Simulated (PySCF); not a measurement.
Intended: C$_{4}$H$_{5}$ (SMILES [CH]1C=CC1), doublet, geometry from GFN2-xTB, TPSS/6-31G* (PySCF).

Here is a job for PySCF.
```python
from pyscf import gto, scf, dft

mol = gto.Mole()
mol.atom = '''
    C    -0.003219   -0.723110    0.740981
    C    -0.149261    0.654863    0.761359
    C     0.148714   -0.777764   -0.635420
    C     0.003237    0.727278   -0.745253
    H    -0.006562   -1.474258    1.510693
    H    -0.307031    1.399519    1.514564
    H     0.306363   -1.549606   -1.360768
    H     0.883934    1.260121   -1.103892
    H    -0.873533    1.076620   -1.290601
'''
mol.basis = '6-31g*'
mol.charge = 0
mol.spin = 1
mol.verbose = 3
mol.build()

mf = dft.UKS(mol)
mf.xc = 'tpss,lyp'
mf.kernel()
```

Output, abridged:

```
converged SCF energy = -155.34649643551  <S^2> = 0.77187292  2S+1 = 2.0217546
```

Problem. Diagnose this run.

Solution. The correlation part of another functional was typed. The run ends without an error, but with the wrong result: -155.34650 Eh against -155.34965 Eh for the correct input (1.98 kcal/mol). Signs: functional in use tpss,lyp in place of tpss; <S^2> 0.77 in place of 0.78. Mend: 'tpss'.
```diff
 mf = dft.UKS(mol)
-mf.xc = 'tpss,lyp'
+mf.xc = 'tpss'
 mf.kernel()
```
